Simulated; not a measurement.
Reactions of CH$_{7}$Al$_{2}$N (`C[N]([AlH2])[AlH2]`).

Isolated molecules relaxed with PBE0-D4/def2-TZVP; ΔE leaves out vibrations. CBS: MP2 limit from def2 TZ/QZ plus the TZ coupled-cluster correction, frozen cores. This one scheme is used for every species. DFT in def2-TZVPP. def2 core potentials past Kr. For Te outer-core shells are correlated without core-valence functions, which leaves a few kJ/mol of doubt a bond. One conformer a species, not always the lowest. Close contacts that the SMILES don't draw, and that count in the energies: S···Al 2.54 Å in `[AlH2][O]CS`.

```tsv
reaction	CCSD(T)/CBS(def2) (eV)
`C[N]([AlH2])[AlH2]` + H₂O → `[OH][AlH2]` + `C[NH][AlH2]`	-0.55
`C[N]([AlH2])[AlH2]` + `OCS` → `[AlH2][O]CS` + `C[NH][AlH2]`	-0.83
`C[N]([AlH2])[AlH2]` + `NC[TeH]` → `CNC[TeH]` + `[AlH2][NH][AlH2]`	-0.34
`C[N]([AlH2])[AlH2]` + CH₃NH₂ → `C[NH][AlH2]` + `C[NH][AlH2]`	?
`C[N]([AlH2])[AlH2]` + `NCN` → `NC[NH][AlH2]` + `C[NH][AlH2]`	-0.15
`C[N]([AlH2])[AlH2]` + `BC(C)F` → `CBC(C)F` + `[AlH2][NH][AlH2]`	-1.19
`C[N]([AlH2])[AlH2]` + NH₃ → `[NH2][AlH2]` + `C[NH][AlH2]`	?
`C[N]([AlH2])[AlH2]` + `[SiH3]N[SiH3]` → `[AlH2][N]([SiH3])[SiH3]` + `C[NH][AlH2]`	-0.24
```

(1) Fill in the missing values. (Best estimate.)

Largest T1 diagnostic: 0.012, for `[OH][AlH2]`.

Answers

(1) Computed: `C[N]([AlH2])[AlH2]` + CH₃NH₂ → `C[NH][AlH2]` + `C[NH][AlH2]`: -0.14 eV; `C[N]([AlH2])[AlH2]` + NH₃ → `[NH2][AlH2]` + `C[NH][AlH2]`: -0.14 eV.

Wall-clock times of runs on species here (3 to 13 atoms): PBE0-D4/def2-TZVPP single point (18 runs), 0.2 to 4.8 s each; PBE0-D4/def2-TZVP vibrational analysis (17 runs), 0.8 s to 3.9 min each. They ran on 2 to 4 threads of various AMD EPYC, Arm Neoverse and Intel Xeon processors (where recorded). Some hosts were shared, and the program was a development build.
